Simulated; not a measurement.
Results of a calculation; reference values are marked as such.
Task: Spin polarisation of the 5f13 shell in the mendelevium ion Md2+. Start: [Rn] 5f(up 6.5, down 6.5); electrons of 5f are moved from spin down to spin up, other shells keep equal spins. Code: a radial shooting solver on a logarithmic mesh with Libxc functionals. Model: scalar-relativistic Kohn-Sham, PBE, spin-polarised, spherical densities, point nucleus. Estimate the energy gained and the exchange splitting at a moment of 1 Bohr magnetons.

Result: At moment 1 the spin-polarisation energy is -0.145 eV and the 5f exchange splitting 0.578 eV, that is 0.578 eV per Bohr magneton; E = -I m^2/4 would give I = 0.578 eV.

Cost: of two timed runs behind this, the shorter took 0.33 s of wall time and the longer 0.34 s, on one thread (processor not recorded).
